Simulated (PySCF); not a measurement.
Identify the unknown among the candidates.

All candidates are C6H11NOSi.

- 13C NMR: chemical shifts (computed TMS as zero) by class: 148.5 (1 C), 127.0 (1 C), 123.4 (1 C), 68.7 (1 C), 52.5 (1 C), 18.9 (1 C) ppm [GIAO PBE0/pcSseg-1]
- NMR, other nuclei: isotropic shieldings of nuclei other than C and H, by class: -40 (1 N), 308 (1 O), 383 (1 Si) ppm [GIAO PBE0/pcSseg-1]
- Rotational structure: rotational constants A, B, C: 1.374, 1.257, 0.708 GHz [GFN2-xTB]
- 1H NMR: chemical shifts (computed TMS as zero) by class: 5.74 (1 H), 5.68 (1 H), 5.58 (1 H), 4.83 (3 H), 3.53 (1 H), 2.46 (1 H), 1.24 (3 H) ppm [GIAO PBE0/pcSseg-1]
- Dipole: 3.91 D [PBE0/pcSseg-1]

Gas-phase values; electronic properties from PySCF, density fitting. Levels stand in brackets. One conformer (not necessarily the lowest) at the GFN2-xTB geometry, without solvent, vibrations or thermal averaging. GFN2-xTB frequencies show an imaginary mode (22i cm⁻¹), so this geometry is no minimum at that level. NMR classes are plain means over equivalent atoms (diastereotopic ones count apart unless rotation or inversion swaps them), as if these changed places fast.

Task: Which candidate is it?
A. `C=CCN[Si@@H]1C=CCO1`
B. `Cc1coc(CC[SiH3])n1`
C. `[H]/N=C(/CC#C[SiH3])COC`
D. `C=C[C@@H](C)[C@H](C#N)O[SiH3]`

Result: D. It is `C=C[C@@H](C)[C@H](C#N)O[SiH3]`. Numbering: `[CH2:1]=[CH:2][C@@H:3]([CH3:4])[C@H:5]([C:6]#[N:7])[O:8][SiH3:9]`. Its formula, C6H11NOSi, gives 3 degrees of unsaturation: 0 rings and 3 π bonds in the structure found. 6 carbons fall into 6 classes; from least to most shielded: alkene CH carbon [C2] (148.5 ppm), terminal =CH2 carbon [C1] (127.0 ppm), nitrile carbon [C6] (123.4 ppm), sp3 carbon bound to oxygen [C5] (68.7 ppm), allylic carbon [C3] (52.5 ppm), methyl carbon [C4] (18.9 ppm). Hydrogen classes from least to most shielded: 1 H on an alkene CH carbon, C2 (5.74 ppm), 1 H on a terminal =CH2 carbon, C1 (5.68 ppm), 1 H on a terminal =CH2 carbon, C1 (5.58 ppm), 3 H on an oxygen-bound silicon, Si9 (4.83 ppm), 1 H on an sp3 carbon bound to oxygen, C5 (3.53 ppm), 1 H on an allylic carbon, C3 (2.46 ppm), 3 H on a methyl carbon, C4 (1.24 ppm, a mean of values up to 0.9 ppm apart in this geometry). The other shieldings belong to: -40 ppm, nitrile nitrogen [N7]; 308 ppm, silyl ether oxygen [O8]; 383 ppm, oxygen-bound silicon [Si9]. The optimised geometry has point group C1 and is an asymmetric top.

The others, at the same levels:
- `Cc1coc(CC[SiH3])n1` fails: its computed 13C shifts are 169.1 (1 C), 145.2 (1 C), 139.8 (1 C), 29.8 (1 C), 13.5 (1 C), 11.5 (1 C) ppm, 1H shifts are 7.45 (1 H), 3.77 (3 H), 3.04 (2 H), 2.41 (3 H), 1.13 (2 H) ppm and rotational constant A is 3.076 GHz (against 1.374 GHz).
- `[H]/N=C(/CC#C[SiH3])COC` fails: its computed 13C shifts are 174.2 (1 C), 115.2 (1 C), 82.9 (1 C), 76.6 (1 C), 60.6 (1 C), 32.9 (1 C) ppm, 1H shifts are 11.32 (1 H), 4.23 (3 H), 4.17 (2 H), 3.64 (3 H), 3.39 (2 H) ppm and rotational constant A is 2.007 GHz (against 1.374 GHz).
- `C=CCN[Si@@H]1C=CCO1` fails: its computed 13C shifts are 160.0 (1 C), 152.1 (1 C), 134.7 (1 C), 119.0 (1 C), 75.0 (1 C), 48.9 (1 C) ppm, 1H shifts are 7.26 (1 H), 6.23 (1 H), 6.06 (1 H), 5.39 (1 H), 5.35 (1 H), 5.20 (1 H), 4.76 (1 H), 4.74 (1 H), 3.72 (1 H), 3.41 (1 H), 1.03 (1 H) ppm and rotational constant A is 3.409 GHz (against 1.374 GHz).

Each candidate is one conformer, not necessarily the lowest. The conformers computed, where there is a choice (atom-mapped SMILES and torsion angles):
- `[CH2:1]=[CH:2][C@@H:3]([CH3:4])[C@H:5]([C:6]#[N:7])[O:8][SiH3:9]`: C1–C2–C3–C4 123°, C2–C3–C5–C6 -178°, C3–C5–O8–Si9 -125°
- `[CH3:1][c:2]1[cH:3][o:4][c:5]([CH2:6][CH2:7][SiH3:8])[n:9]1`: O4–C5–C6–C7 -74°, C5–C6–C7–Si8 57°
- `[H]/[N:5]=[C:4](\[CH2:3][O:2][CH3:1])[CH2:6][C:7]#[C:8][SiH3:9]`: C1–O2–C3–C4 179°, O2–C3–C4–N5 1°, C3–C4–C6–C7 -57°
- `[CH2:1]=[CH:2][CH2:3][NH:4][Si@@H:5]1[CH:6]=[CH:7][CH2:8][O:9]1`: C1–C2–C3–N4 124°, C2–C3–N4–Si5 81°, C3–N4–Si5–C6 -85°

Timing: 4 timed runs behind this (PBE0/pcSseg-1 NMR shielding; inputs of 20 atoms) took 33 s to 1.9 min of wall time each, on one thread of various Arm Neoverse and Intel Xeon processors. The hosts were shared with other jobs.
